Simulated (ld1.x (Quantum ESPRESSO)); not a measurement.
Pseudopotential generation for Np: RRKJ, PBEsol, scalar-relativistic.

* Element: neptunium (Np)
* Generator: ld1.x (Quantum ESPRESSO) 7.5
* Type: norm-conserving RRKJ (Kleinman–Bylander form)
* Functional: PBEsol
* Relativity: scalar-relativistic
* Frozen core: [Xe] 4f14 5d10
* Valence charge: 15
* Reference configuration: 5f4 6s2 6p6 6d0 7s0 7p0 (charge +3)
* Partial waves: 6s (bound): rc 1.50 bohr; 6d (bound, empty): rc 3.80 bohr; 5f (bound): rc 0.40 bohr; 6p (bound): rc 2.55 bohr
* Local potential: the p channel
* Core correction: Bessel-smoothed model core inside 0.40 bohr
* rho0: 0.01

All-electron outer shells of the reference configuration (PBEsol, scalar-relativistic, ld1.x):

```tsv
shell	level (eV)	outermost node (bohr)	outermost maximum (bohr)
5p	-240.26	0.40	0.69
5d	-127.62	0.42	0.78
6s	-73.04	0.76	1.32
6p	-46.70	0.87	1.58
5f	-27.10	0.43	1.02
6d	-22.49	1.04	2.15
7s	-22.07	1.68	2.98
7p	-15.97	2.05	3.73
```

Does this generation succeed?

No. ld1.x (Quantum ESPRESSO) 7.5 stopped with "run_pseudo: Errors in PS-KS equation": the pseudo-atom solver did not find the valence states with the expected number of nodes, which is the usual sign of a ghost state. The 5f radius of 0.40 bohr lies inside the outermost node of the all-electron wave at 0.43 bohr. Before that it printed "Warning: n=4, l=3 expected 0 nodes, found 1".

Time and hardware: the calculation behind this lasted 1.1 s of wall time on one thread (processor not recorded).
